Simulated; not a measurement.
AlC₃S₃N₃⁻, that is Al(NCS)3 with one electron more. The state is a doublet with charge -1. Geometry B3LYP-D4/def2-SVP, that of the neutral singlet; atoms count from 1.

```xyz
10

Al   -0.004   -0.002    0.004
N     0.087   -1.398   -1.068
C     0.158   -2.353   -1.795
S     0.250   -3.603   -2.749
N    -0.937    1.416   -0.472
C    -1.576    2.376   -0.811
S    -2.413    3.636   -1.253
N     0.841   -0.021    1.551
C     1.419   -0.023    2.605
S     2.176   -0.028    3.987
```

(1) Estimate the Mulliken populations from the PBE0/def2-TZVPD orbitals of the program.

(2) Where does the spin sit?

(3) And the Mayer bond orders between heavy atoms (over 0.3)?

Results:

(1) 
```tsv
atom	charge (e)	spin (α − β)
Al1	-0.13	0.53
N2	-0.32	-0.05
C3	0.60	0.14
S4	-0.57	0.07
N5	-0.32	-0.05
C6	0.60	0.14
S7	-0.57	0.07
N8	-0.32	-0.05
C9	0.60	0.14
S10	-0.57	0.07
```
Mulliken values depend strongly on the basis. With diffuse functions, as here, like atoms can get unlike values, and bond orders can come out too low or too high.

(2) Summed by element: Al 0.53, N -0.15, C 0.41, S 0.21, of 1 unpaired in all. Largest on single atoms: Al1 0.53, C9 0.14, C6 0.14.

(3) Al1–N2 1.24 (1.76 Å); Al1–N5 1.24 (1.76 Å); Al1–N8 1.24 (1.76 Å); N2–C3 1.67 (1.20 Å); N2–S4 0.38 (2.78 Å); C3–S4 1.41 (1.58 Å); N5–C6 1.67 (1.20 Å); N5–S7 0.38 (2.78 Å); C6–S7 1.41 (1.58 Å); N8–C9 1.67 (1.20 Å); N8–S10 0.38 (2.78 Å); C9–S10 1.41 (1.58 Å).
